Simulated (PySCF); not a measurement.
Ligands exchanged one at a time, Ga OCH3-C2H5. Gas-phase values, no solvent. One relaxed conformer stands for each flexible species; it need not be the lowest. Strings in code marks are SMILES.

The S1–T1 gap (TDA) from two functionals at the same geometries (PBE0-D3(BJ)/def2-SVP), both in PySCF: PBE-D3(BJ)/def2-TZVP and ωB97X-D3(BJ)/def2-TZVP. Excitations are Tamm–Dancoff values on a coarser integration grid. The basis has no diffuse functions, so Rydberg states are missing or too high.

```
species                                                    PBE-D3(BJ)/def2-TZVP (eV)  ωB97X-D3(BJ)/def2-TZVP (eV)
---------------------------------------------------------  -------------------------  ---------------------------
0 of 3 OCH3 replaced by C2H5 (`C[O][Ga]([O]C)[O]C`)                             0.26                         0.35
1 of 3 OCH3 replaced by C2H5                                                    0.19                         0.38
2 of 3 OCH3 replaced by C2H5 (`C[CH2][Ga]([O]C)[CH2]C`)                         0.21                         0.24
3 of 3 OCH3 replaced by C2H5 (`C[CH2][Ga]([CH2]C)[CH2]C`)                       0.26                         0.25
```

Over these rows, drawn at random from the members with no instability flagged (it was tested for open shells, ions and some series alone), PBE minus ωB97X-D3(BJ): mean -0.08 eV, from -0.20 eV to +0.01 eV.
